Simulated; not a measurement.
Results at the PBE0-D4/def2-TZVP geometry: size of the dipole moment (ωB97M-V/def2-TZVPP) 1.97 D; HOMO–LUMO gap (PBE/def2-TZVPP) 6.70 eV; HOMO energy (B3LYP/def2-TZVPP) -7.97 eV.

Each molecule was computed in one conformer, which needn't be the lowest.

(1) Which molecule gave them?
A. `CCCCCl`
B. `C[Te]BF`
C. `CC(O)C#N`
D. `N[SiH2][SiH2][SeH]`

Results:

(1) A. The others give `CC(O)C#N`: 3.06, 6.28, -8.71; `N[SiH2][SiH2][SeH]`: 1.39, 4.37, -6.67; `C[Te]BF`: 1.82, 3.89, -6.44.

B3LYP here is the variant with VWN-RPA as its local correlation; programs differ in this.

Wall-clock times of runs on species here: PBE0-D4/def2-TZVP vibrational analysis (3 runs), 1.9 to 3 min each. They ran on 2 to 4 threads of various Arm Neoverse and Intel Xeon processors. Shared hosts; development build.
